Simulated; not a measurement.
`C#CO[SiH2]Br` + `C=N` → `C=N[SiH2]Br` + `C#CO` at 298.15 K and 1 bar (ligand exchange at the Si–O bond).

Calculated with an electronic-structure code (gas phase, PBE0-D4/def2-TZVP geometries, no zero-point term in ΔE). CCSD(T)/CBS adds triple-zeta CCSD(T) − MP2 to the extrapolated MP2 energy (def2 sets, frozen cores). This one scheme is used for every species. For Br outer-core shells are correlated without core-valence functions, which leaves a few kJ/mol of doubt a bond. Scalar relativity is left out up to krypton. One conformer a species, not always the lowest.

```
       species  CCSD(T)/CBS energy (Eh)  H − E (kJ/mol)  S (J/(mol·K))
`C#CO[SiH2]Br`              -3015.47100           129.3          353.7
         `C=N`                -94.52360           115.3          227.0
 `C=N[SiH2]Br`              -2957.59030           146.1          327.9
        `C#CO`               -152.38380            96.3          247.0
```

H − E and S are ideal-gas, rigid-rotor, harmonic terms from PBE0-D4/def2-TZVP, for one conformer and one mirror image of each species. 1 Eh = 2625.50 kJ/mol, R = 8.31446 J/(mol·K).

**Question.** By hand: ΔE, ΔH, ΔS and ΔG.

**Answer.** ΔE = (-2957.59030) + (-152.38380) − (-3015.47100) − (-94.52360) = 0.02050 Eh = 53.8 kJ/mol. Δ(H − E) = 146.1 + 96.3 − 129.3 − 115.3 = -2.2, so ΔH = 51.6 kJ/mol. ΔS = 327.9 + 247.0 − 353.7 − 227.0 = -5.8 J/(mol·K). ΔG = 51.6 − 298.15 × (-5.8)/1000 = 53.3 kJ/mol.

**Question.** By hand: the equilibrium constant, and the temperature at which ΔG would vanish if ΔH and ΔS stayed fixed.

**Answer.** log₁₀ K = −ΔG/(RT ln 10) = -9.3. ΔH and −TΔS have one sign here, so there is no such temperature. One of them is within its doubt of zero, so this could turn.

The number of gas molecules stays the same, so ΔS is small and ΔH decides. A doubt of 5 kJ/mol in ΔE shifts log₁₀ K by 0.9 here. Other conformers and mirror images would add mixing entropy, several J/(mol·K) or more a flexible species. Modes under 60 cm⁻¹, often nearly free rotors, make the harmonic entropy too high. These are equilibria of isolated gas molecules and say nothing of rates. Largest T1 diagnostic: 0.013 (customary marks: 0.02 for closed shells, 0.045 for open ones).

Wall-clock times of runs on species here (5 to 8 atoms): PBE0-D4/def2-TZVP relaxation (4 runs), 3.5 to 30 s each; PBE0-D4/def2-TZVP vibrational analysis (4 runs), 10 s to 2.1 min each. They ran on 2 to 4 threads of Arm Neoverse V1 or Arm Neoverse V2 (where recorded). Some hosts were shared, so the times are rough. The program was a development build.
